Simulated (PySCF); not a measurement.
Vertical ionisation of several complexes

Computed with PySCF 2.14.0, TPSS, def2-SVP on the ligands and scalar-relativistic core potentials on the metal (def2; Stuttgart 1997 for actinides; CRENBL for Ra), no spin-orbit coupling, vacuum. One electron is taken off at the relaxed geometry; the lower of the one or two spin states computed is given. Charges are Mulliken's.

The compounds:

| compound | state | point group | M–first ligand (Å) |
| --- | --- | --- | --- |
| [Pb(BH4)3]− | singlet | C3 | 2.219 |
| [RaF3]− | singlet | C3v | 2.419 |
| [TaOF4]− | singlet | C4v | 1.761 |
| [TaO2(OH)2]− | singlet | C2 | 1.796 |
| [Pb(OH)3]− | singlet | C3 | 2.217 |

**Question.** Order them by vertical ionisation energy, lowest first.
A. [Pb(BH4)3]−
B. [TaOF4]−
C. [TaO2(OH)2]−
D. [RaF3]−
E. [Pb(OH)3]−

**Answer.** E (3.06 eV), C (3.84 eV), D (4.10 eV), A (5.17 eV), B (6.02 eV).

**Question.** What are the other results?

**Answer.** 
```json
{"compound": "[Pb(BH4)3]−", "ionisation energy (eV)": "5.17", "−ε(HOMO) (eV)": "2.89", "state after": "doublet", "change of charge on M (e)": "0.16", "spin on M after (e)": "0.16"}
{"compound": "[RaF3]−", "ionisation energy (eV)": "4.10", "−ε(HOMO) (eV)": "1.15", "state after": "doublet", "change of charge on M (e)": "0.45", "spin on M after (e)": "0.01"}
{"compound": "[TaOF4]−", "ionisation energy (eV)": "6.02", "−ε(HOMO) (eV)": "2.55", "state after": "doublet", "change of charge on M (e)": "0.28", "spin on M after (e)": "-0.09"}
{"compound": "[TaO2(OH)2]−", "ionisation energy (eV)": "3.84", "−ε(HOMO) (eV)": "0.54", "state after": "doublet", "change of charge on M (e)": "0.36", "spin on M after (e)": "-0.14"}
{"compound": "[Pb(OH)3]−", "ionisation energy (eV)": "3.06", "−ε(HOMO) (eV)": "0.11", "state after": "doublet", "change of charge on M (e)": "0.35", "spin on M after (e)": "0.08"}
```

One start shape was tried for each compound. Distances are means of the shortest metal–ligand contacts. Open shells may have lower solutions than those found. Not shown here to be minima: [Pb(BH4)3]−, [RaF3]−, [TaOF4]−, [TaO2(OH)2]−, [Pb(OH)3]−.

Time and hardware: 15 timed runs behind this (inputs of 4 to 16 atoms) took 4.7 s to 3.4 min of wall time each (median 22 s), on 2 threads of various AMD EPYC, Arm Neoverse and Intel Xeon processors. The hosts were shared with other jobs, which can slow a run.
